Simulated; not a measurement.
Reactions of C₂H₃ClFI (`FC(Cl)CI`).

Isolated molecules relaxed with PBE0-D4/def2-TZVP; ΔE leaves out vibrations. CCSD(T)/CBS adds triple-zeta CCSD(T) − MP2 to the extrapolated MP2 energy (def2 sets, frozen cores). This one scheme is used for every species. Functionals use def2-TZVPP. def2 core potentials past Kr. For I outer-core shells are correlated without core-valence functions, which leaves a few kJ/mol of doubt a bond. Each species was taken in one conformer, which may not be the lowest.

```tsv
reaction	PBE0-D4 (kJ/mol)	ωB97X-V (kJ/mol)	ωB97M-V (kJ/mol)
`FC(Cl)CI` → `ClCI` + `[CH]F`	423	405	398
`FC(Cl)CI` + `BO` → `OBC(F)Cl` + `CI`	-37	-35	-37
`FC(Cl)CI` + H₂ → `FCCI` + HCl	-72	-73	-72
`FC(Cl)CI` + H–F → `FCC(F)Cl` + HI	38	28	33
`FC(Cl)CI` + SiH₄ → `FC([SiH3])Cl` + `CI`	-2	-2	-3
`FC(Cl)CI` + CH₃OH → `COCI` + `FCCl`	32	35	37
`FC(Cl)CI` → `CC(F)(Cl)I`	10	11	9
`FC(Cl)CI` + H₂ → `ClCCI` + H–F	-95	-87	-89
`FC(Cl)CI` + H₂ → `CC(F)Cl` + HI	-75	-77	-76
`FC(Cl)CI` + HI → `FC(I)CI` + HCl	-7	-1	-3
```

Problem. Give the CCSD(T)/CBS values in the same order. (Estimate.)

Solution. The calculation gave: 399, -32, -75, 52, -1, 41, 10, -103, -68, -13 kJ/mol.

Largest T1 diagnostic: 0.018, for `[CH]F`.

Wall-clock times of runs on species here (2 to 9 atoms): PBE0-D4/def2-TZVPP single point (21 runs), 0.05 to 3.7 s each; PBE0-D4/def2-TZVP vibrational analysis (20 runs), 0.15 s to 2.6 min each. They ran on 2 to 4 threads of various AMD EPYC and Arm Neoverse processors (where recorded). Some hosts were shared, so the times are rough. The program was a development build.
